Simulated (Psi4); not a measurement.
C₃H₁₂InN, charge +1, doublet, at a GFN2-xTB geometry (such geometries of metal compounds can be far from the true shape) (a state made from the parent by changing its charge; the spin is typed, not shown lowest) (all electrons, no relativity). Base run: PBE0/3-21G (Psi4).

Geometry (Å):
```xyz
17

In    -0.2329     0.0002     0.0424
C      0.3502     2.2661     0.2114
H      1.4326     2.3154     0.1937
H     -0.0778     2.6369     1.1355
H     -0.1140     2.6944    -0.6693
C      0.8275    -0.3055     2.1082
H      1.7726     0.2241     2.0849
H      0.9376    -1.3829     2.1585
H      0.1460     0.0805     2.8574
C     -1.8384    -1.0472    -1.0849
H     -2.8092    -0.7559    -0.6897
H     -1.7006    -2.1214    -0.9732
H     -1.7646    -0.7624    -2.1333
N      1.6696    -0.8014    -1.2798
H      1.5719    -1.7978    -1.4702
H      2.5777    -0.6750    -0.8358
H      1.7184    -0.3389    -2.1864
```
Charge +1, spin multiplicity 2.
Orbitals are unrestricted.
All else is at Psi4's defaults, with exact integrals.
Base energy -5892.08544 Eh.

Variants of this job, named by their change:

| change | ΔE vs base (eV) | <S^2> | SCF cycles |
|---|---|---|---|
| base | 0.00 | 0.767 | 11 |
| charge = 3; multiplicity = 2 | 32.33 | 0.755 | 17 |
| charge = 2; multiplicity = 3 | 13.17 | 2.027 | 11 |
| charge = 0; multiplicity = 1 | -6.57 | 0.000 | 9 |
| charge = 1; multiplicity = 4 | 5.05 | 3.760 | 14 |
| charge = 2; multiplicity = 1 | 13.76 | 0.000 | 13 |
| charge = 1; multiplicity = 6 | 11.40 | 8.758 | 11 |

Open shells are given as the SCF converged; they aren't shown to be the lowest states, and a large step between rows can be another state.

All states are at the same geometry, so the differences are vertical. Another spin state of an ion may lie lower. Anions depend strongly on diffuse functions, and one that lies above the neutral species isn't bound at this level. A row whose <S^2> is well above S(S+1) is a mixture of spin states.
